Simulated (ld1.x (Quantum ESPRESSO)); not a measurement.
Building the PAW potential for Li (Z = 3) (PBEsol, scalar-relativistic).

The input file (ld1.x (Quantum ESPRESSO) 7.5):

```
&input
   title='Li', zed=3., rel=1, dft='PBESOL', iswitch=3,
   config='[He] 2s1 2p0',
   nld=2, rlderiv=4.90, eminld=-6.0, emaxld=5.0, deld=0.02
 /
 &inputp
   pseudotype=3, lpaw=.true., tm=.true., lloc=-2, rcloc=2.75,
   nlcc=.false.,
   which_augfun='GAUSS', rmatch_augfun=1.15,
   file_pseudopw='Li.UPF', file_wfcaegen='ae.wfc', file_wfcncgen='nc.wfc', file_beta='beta', file_chi='chi', file_wfcusgen='us.wfc'
 /
4
1S  1  0   2.00   0.00  1.20  1.30  0.0
2S  2  0   1.00   0.00  1.20  1.30  0.0
2P  2  1   0.00   0.00  4.20  4.50  0.0
2P  2  1   0.00   1.00  4.20  4.50  0.0
 &test
   configts(1)='1s2 2s1 2p0'
 /
```

Command:

```bash
ld1.x < Li.in > Li.out
```

The program printed (shortened: banner, matrices, multipoles, cross overlaps and the repeated all-electron block are left out):

```
Program LD1 v.7.5
     --------------------------- All-electron run ----------------------------

     Li
     scalar relativistic calculation

     atomic number is  3.00
     dft =PBESOL   lsd =0 sic =0 latt =0  beta=0.20 tr2=1.0E-14
     Exchange-correlation= PBESOL
                           (   1   4  10   8   0   0   0)
     mesh =1017 r(mesh) =  99.62247 a.u. xmin = -7.00 dx = 0.01250
     1 Ry =  13.60569312 eV, c = 137.03599908

     n l     nl                  e(Ry)          e(Ha)          e(eV)
     1 0     1S 1( 2.00)        -3.7758        -1.8879       -51.3727
     2 0     2S 1( 1.00)        -0.2074        -0.1037        -2.8219
     2 1     2P 1( 0.00)        -0.0776        -0.0388        -1.0556

     final scf error:  4.1E-15 reached in  25 iterations

     Etot =     -14.775692 Ry,      -7.387846 Ha,    -201.033535 eV

     Ekin =      14.658805 Ry,       7.329402 Ha,     199.443199 eV
     Encl =     -34.025572 Ry,     -17.012786 Ha,    -462.941493 eV
     Eh   =       8.019745 Ry,       4.009872 Ha,     109.114184 eV
     Exc  =      -3.428669 Ry,      -1.714335 Ha,     -46.649425 eV

     normalization and overlap integrals

     s(1S/1S) =  1.000000  <r> =   0.5839  <r2> =    0.4685  r(max) =   0.3638
     s(2S/2S) =  1.000000  <r> =   3.9452  <r2> =   18.5119  r(max) =   3.1626
     s(2P/2P) =  1.000000  <r> =   5.0742  <r2> =   31.8037  r(max) =   3.9114

     ------------------------ End of All-electron run ------------------------

     --------------------- Generating PAW atomic setup --------------------

      Generating local potential from pseudized AE potential:
      Matching radius rcloc =   2.7500
      Enforcing V''(0)=0 (lloc=-2)

      Local pseudo, rcloc= 2.722 Estimated cut-off energy=     3.92 Ry

      Computing core charge for PAW:
      Integrated core pseudo-charge :   0.00
      Wfc-us  1S rcutus= 1.286  Estimated cut-off energy=    31.46 Ry
      Wfc-us  2S rcutus= 1.286  Estimated cut-off energy=    68.53 Ry
      Wfc-us  2P rcutus= 4.488  Estimated cut-off energy=     3.77 Ry
      Wfc-us  2P rcutus= 4.488  Estimated cut-off energy=     3.82 Ry

     Required augmentation: GAUSS   radius:    1.150000
     Message from routine us2paw:
     GAUSS augmentation functions are ususally harder than BESSEL; use BESSEL instead unless you have discontinuity in local potential

     Estimated PAW energy =  -14.775693 Ryd

     ------------------- End of pseudopotential generation -------------------

     Computing logarithmic derivative in   4.92910
     Computing logarithmic derivative in   4.92910
     Computing the partial wave expansion
     R is outside the sphere for l=    0 j= 0.00
     R is outside the sphere for l=    0 j= 0.00
     R is outside the sphere for l=    1 j= 0.00
     R is outside the sphere for l=    1 j= 0.00

     ---------------------- Testing the pseudopotential ----------------------

     Li
     scalar relativistic calculation

     atomic number is  3.00   valence charge is  3.00
     dft = SLA  PW   PSX  PSC   lsd =0 sic =0 latt =0  beta=0.20 tr2=1.0E-14
     mesh =1017 r(mesh) =  99.62247 xmin = -7.00 dx = 0.01250

     n l     nl             e AE (Ry)        e PS (Ry)    De AE-PS (Ry)
     1 0     1S   1( 2.00)       -3.77582       -3.77581       -0.00001
     2 0     2S   1( 1.00)       -0.20741       -0.20741       -0.00000
     2 1     2P   1( 0.00)       -0.07758       -0.07758       -0.00000

     eps = 3.9E-16  iter =  4

     Etot =     -14.775692 Ry,      -7.387846 Ha,    -201.033535 eV
     Etotps =   -14.775693 Ry,      -7.387847 Ha,    -201.033548 eV

     Ekin =      14.658878 Ry,       7.329439 Ha,     199.444197 eV
     Encl =     -34.025662 Ry,     -17.012831 Ha,    -462.942720 eV
     Ehrt =       8.019770 Ry,       4.009885 Ha,     109.114525 eV
     Ecxc =      -3.428679 Ry,      -1.714339 Ha,     -46.649550 eV

     ---------------------- End of pseudopotential test ----------------------
```

Generation and configuration tests took about 1.1 s on one core of a shared server CPU.

Transferability test of the new file with ld1.x, input:

```
&input
   title='Li', zed=3., rel=1, dft='PBESOL', iswitch=2,
   config='[He] 2s1 2p0'
 /
 &test
   file_pseudo='Li.UPF', nconf=5,
   configts(1)='1s2 2s1 2p0',
   configts(2)='1s2 2s0 2p0',
   configts(3)='1s2 2s0.5 2p0',
   configts(4)='1s2 2s0 2p1',
   configts(5)='1s1 2s1 2p0'
 /
```

```bash
ld1.x < Li.test.in > Li.test.out
```

Pseudopotential blocks of its output, shortened (energy terms left out; the distinct warnings before each block abridged to one line each):

```
     ---------------------- Testing the pseudopotential ----------------------

     n l     nl             e AE (Ry)        e PS (Ry)    De AE-PS (Ry)
     1 0     1S   1( 2.00)       -3.77582       -3.77581       -0.00001
     2 0     2S   1( 1.00)       -0.20741       -0.20741       -0.00000
     2 1     2P   1( 0.00)       -0.07758       -0.07758       -0.00000

     eps = 2.4E-16  iter =  4

     Etot =     -14.775692 Ry,      -7.387846 Ha,    -201.033535 eV
     Etotps =   -14.775693 Ry,      -7.387847 Ha,    -201.033549 eV

     ---------------------- End of pseudopotential test ----------------------

          Warning: convergence not achieved
     Warning: n=1, l=0 expected 0 nodes, found 1
     ---------------------- Testing the pseudopotential ----------------------

     n l     nl             e AE (Ry)        e PS (Ry)    De AE-PS (Ry)
     1 0     1S   1( 2.00)       -4.39848       -4.39044       -0.00804  !
     2 0     2S   1( 0.00)       -0.49155       -0.48864       -0.00290
     2 1     2P   1( 0.00)       -0.34235       -0.33927       -0.00308

     eps = 7.2E-05  iter =201

     Etot =     -14.394465 Ry,      -7.197232 Ha,    -195.846671 eV
     Etotps =   -14.375844 Ry,      -7.187922 Ha,    -195.593324 eV
     dEtot_ae =       0.381227 Ry
     dEtot_ps =       0.399849 Ry,   Delta E=      -0.018622 Ry

     ---------------------- End of pseudopotential test ----------------------
```

The test run then stopped with an error in new_paw_hamiltonian: “negative rho”.
